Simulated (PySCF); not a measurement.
Calculation: PBE-D3(BJ)/def2-TZVP // PBE-D3(BJ)/def2-SVP (PySCF). All species are isolated molecules in the gas phase. One relaxed conformer stands for a flexible species; it need not be the lowest. 

Reference species: [Zn(N(CH3)2)2] (neutral, multiplicity 1).

```
Item                  Result
-------------------  -------
HOMO–LUMO gap        3.40 eV
coordination number        2
```

Changed species: [Zn(N(CH3)2)(SH)] (1 of 2 N(CH3)2 replaced by SH; the reference has 0 of 2 N(CH3)2 replaced by SH).

### Question
What does the change do to the HOMO–LUMO gap and coordination number?

### Answer
the HOMO–LUMO gap drops by 0.15 eV, to 3.25 eV; the coordination number hardly moves.
